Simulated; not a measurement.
The gradient vanishes at this geometry of Ge2H4Si.

```xyz
7

Ge     1.1983    -0.0685     0.0135
Si    -0.0102     2.0635    -0.4589
Ge    -1.1976    -0.0791     0.0193
H      1.9576    -0.1919     1.3542
H      1.9541    -0.7489    -1.1507
H     -1.9530    -0.7661    -1.1412
H     -1.9492    -0.2091     1.3638
```
Charge 0, spin multiplicity 1.

### Question
Is this stationary point a minimum or a saddle point for PBE/def2-TZVP, restricted? Give the evidence from the Hessian.

### Answer
First-order saddle, 266i cm⁻¹. Modes (cm⁻¹): 266i, 135, 227, 258, 281, 307, 350, 507, 574, 767, 774, 2048, 2052, 2074, 2083. The lowest imaginary mode moves mainly H5, H4, H7, H6. Stepping along it and relaxing lowers the energy by 12.1 kcal/mol: the bonds are kept (that point against this one: Ge–Ge 2.76 against 2.40 Å; Ge–Si 2.32 against 2.50 Å; sorted bond angles differing by up to 34°; Ge–Si–Ge–H torsions 33/132° against 110°), and the point group is then Cs (minimum). Another start of this set ends 12.0 kcal/mol lower than the final point (bonds 1 Ge–Ge, 1 Ge–H, 2 Ge–Si, 3 H–Si; Cs).
